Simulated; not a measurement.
All-electron atom: Rf in [Rn] 5f14 6d2 7s2.

All-electron calculation, Dirac Kohn-Sham, BLYP, spin-unpolarised, spherical densities, point nucleus; open shells are shared between the two j in proportion to 2j + 1; speed of light set to 411.108 atomic units (3 times the physical value, a model run). Program: a radial shooting solver on a logarithmic mesh with Libxc functionals.

Energy parts (hartree):
part                       energy
total                 -34700.2315
kinetic                35432.1483
electron-nucleus      -83015.0573
Hartree                13422.3750
exchange-correlation    -539.6975

Orbitals (lengths in bohr, moments of r in powers of bohr; r(max) is where P^2 peaks):
orbital  occ.  eigenvalue (hartree)       <r^4>    r(max)
1s1/2       2             -4843.680   1.879e-07  0.009339
2s1/2       2             -868.6708  0.00002831   0.05084
2p1/2       2             -843.6981  0.00001726   0.03896
2p3/2       4             -824.2446  0.00001857   0.03993
3s1/2       2             -227.7472   0.0008867    0.1370
3p1/2       2             -215.2881   0.0007573    0.1279
3p3/2       4             -210.7622   0.0007978    0.1298
3d3/2       4             -187.8712   0.0004951    0.1004
3d5/2       6             -186.6272   0.0005041    0.1010
4s1/2       2             -61.13923     0.01578    0.2949
4p1/2       2             -55.14814     0.01578    0.2905
4p3/2       4             -53.90760     0.01652    0.2940
4d3/2       4             -42.85385     0.01610    0.2801
4d5/2       6             -42.53707     0.01634    0.2812
4f5/2       6             -27.12435     0.01414    0.2329
4f7/2       8             -27.02423     0.01424    0.2334
5s1/2       2             -13.65849      0.2457    0.5878
5p1/2       2             -11.15184      0.2846    0.5997
5p3/2       4             -10.82459      0.2989    0.6067
5d3/2       4              -6.41782      0.4352    0.6351
5d5/2       6              -6.34598      0.4427    0.6376
6s1/2       2              -1.85134       6.555     1.249
6p1/2       2              -1.14009       10.95     1.357
6p3/2       4              -1.09158       11.75     1.378
5f5/2       6              -1.03846       1.658    0.7174
5f7/2       8              -1.02457       1.682    0.7191
6d3/2     0.8              -0.14718       115.0     1.851
7s1/2       2              -0.14633       536.8     3.388
6d5/2     1.2              -0.14285       120.3     1.865
7p1/2       0              -0.05024        2179     4.421
7p3/2       0              -0.04765        2378     4.512

The highest occupied level is 6d5/2 at -3.887 eV. The density falls to 0.001 e/bohr^3 at r = 5.26 bohr.

Cost: the calculation behind this took 0.33 s of wall time on one thread (processor not recorded).
